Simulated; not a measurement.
Question: These are the eigenvalues of the occupied orbitals of an atom or ion with whole-number occupations (hartree). Calculated with a radial shooting solver on a logarithmic mesh with Libxc functionals: scalar-relativistic Kohn-Sham, exchange-only LDA, spin-polarised, spherical densities, point nucleus.

| orbital | eigenvalue |
|---|---|
| 1s up | -5987.137 |
| 1s down | -5986.671 |
| 2s up | -1417.629 |
| 2s down | -1417.244 |
| 2p up | -1184.365 |
| 2p down | -1183.886 |
| 3s up | -561.5751 |
| 3s down | -560.4325 |
| 3p up | -495.2801 |
| 3p down | -494.1464 |

Which element is it, and in what charge state? The configuration may be excited. Open shells, if any, are filled with parallel spins first.

Answer: Z = 103, lawrencium, charge +87: Lr87+ in [Ne] 3s2 3p4. The list shows which subshells hold electrons but not how many an open one holds; the 1s level, -5987.1 hartree, gives Z - s = 109.4 by -(Z - s)^2/2, which with screening and relativity narrows Z to a few neighbours, and the depths of the outer levels then fix element, charge and occupations together.

Run time: the run behind this took 0.14 s of wall time on one thread (processor not recorded).
